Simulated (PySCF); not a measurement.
A species of formula C7H9F3O has this rotational fingerprint, computed with PBE0/pcSseg-1 in PySCF (dipole) on a GFN2-xTB geometry, gas phase:

```
Rotational constants : A = 1167, B = 881.4, C = 583.0 MHz
Dipole components    : |μa| = 2.39 D, |μb| = 0.07 D, |μc| = 1.31 D
Inertial defect      : -139.67 u·Å²
κ                    : 0.02
```

Problem. Which candidate fits, each taken in the one conformer that was computed?
A. `[CH3:1][O:2][C@@H:3]1[CH2:4]/[C:5](=[CH:6]/[CH:7]([F:8])[F:9])[C@@H:10]1[F:11]` with C1–O2–C3–C4 180°, C5–C6–C7–F8 -87°
B. `[CH2:1]=[CH:2][CH2:3]/[C:4](=[CH:5]\[C:6]([F:7])([F:8])[F:9])[CH2:10][OH:11]` with C1–C2–C3–C4 108°, C2–C3–C4–C5 -108°, C3–C4–C10–O11 169°, C4–C10–O11–H -63°
C. `[CH3:1][C@@:2]1([C:3](=[O:4])[F:5])[CH2:6][CH2:7][C@@H:8]([F:9])[C@H:10]1[F:11]` with C1–C2–C3–O4 -124°, C1–C2–C6–C7 164°, C2–C6–C7–C8 -31°, C6–C7–C8–F9 -110°, C7–C8–C10–F11 -102°
D. `[O:1]=[C:2]([CH:3]1[CH2:4][CH2:5][CH2:6][CH2:7]1)[C:8]([F:9])([F:10])[F:11]` with O1–C2–C3–C4 19°, C2–C3–C4–C5 -104°, C3–C4–C5–C6 -35°, C4–C5–C6–C7 42°, C5–C6–C7–C3 -34°

Solution. B. It is C=CC/C(=C\C(F)(F)F)CO, an asymmetric top, point group C1. The candidates at the same level (rigid rotor, commonest isotopes):

```tsv
SMILES	A (MHz)	B (MHz)	C (MHz)	μa (D)	μb (D)	μc (D)	Δ (u·Å²)	point group	rotor
O=C(C1CCCC1)C(F)(F)F	2214	700.2	640.2	2.55	1.44	1.03	-160.59	C1	near-prolate asymmetric top
C=CC/C(=C\C(F)(F)F)CO	1167	881.4	583.0	2.39	0.07	1.31	-139.67	C1	asymmetric top
C[C@@]1(C(=O)F)CC[C@@H](F)[C@H]1F	1762	876.3	780.0	0.90	0.40	1.50	-215.58	C1	asymmetric top
CO[C@@H]1C/C(=C/C(F)F)[C@@H]1F	2495	525.9	491.9	3.09	0.94	1.31	-135.96	C1	near-prolate asymmetric top
```

`C[C@@]1(C(=O)F)CC[C@@H](F)[C@H]1F` has A 51 % too high; `O=C(C1CCCC1)C(F)(F)F` has A 90 % too high; `CO[C@@H]1C/C(=C/C(F)F)[C@@H]1F` has A 114 % too high. No structure here is proved a minimum.

Time and hardware: 4 timed runs behind this (PBE0/pcSseg-1 NMR shielding; inputs of 20 atoms) took 37 s to 2.5 min of wall time each, on one thread of Arm Neoverse V2 (where recorded). Some hosts were shared, so the times are rough.
